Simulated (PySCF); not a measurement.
PySCF was given this input:
```python
from pyscf import gto, scf

mol = gto.M(
    atom='''
N    -0.002571    0.000163    1.383954
C     0.002860   -0.000181   -1.539953
C     0.014409    1.124398    0.663539
C    -0.016874   -1.124242    0.663746
C    -0.014810   -1.159869   -0.712972
C     0.017459    1.159701   -0.713185
H     0.026070    2.042966    1.265087
H    -0.030770   -2.042668    1.265462
H    -0.027651   -2.146913   -1.192443
H     0.032081    2.146632   -1.192837
''',
    basis='def2-sv(p)',
    charge=-1,
    spin=0,
    verbose=4,
)

mf = scf.RHF(mol)
mf = mf.density_fit(auxbasis='def2-universal-jkfit')
mf.kernel()
```

Estimate the HOMO-LUMO gap that PySCF with DF-HF/def2-SV(P) returns for this input.

11.91 eV

Predict the Mulliken (on the basis functions themselves) charges in atom order from DF-HF/def2-SV(P).

N1 -0.40, C2 -0.16, C3 0.02, C4 0.02, C5 -0.34, C6 -0.34, H7 0.05, H8 0.05, H9 0.05, H10 0.05

Estimate the total energy that DF-HF/def2-SV(P) returns for this input.

-245.8443 Eh

Give the nuclear repulsion energy at the level DF-HF/def2-SV(P).

196.4418 Eh

What HOMO energy does DF-HF/def2-SV(P) give?

-2.79 eV

What is the computed number of basis functions (DF-HF/def2-SV(P))?

92
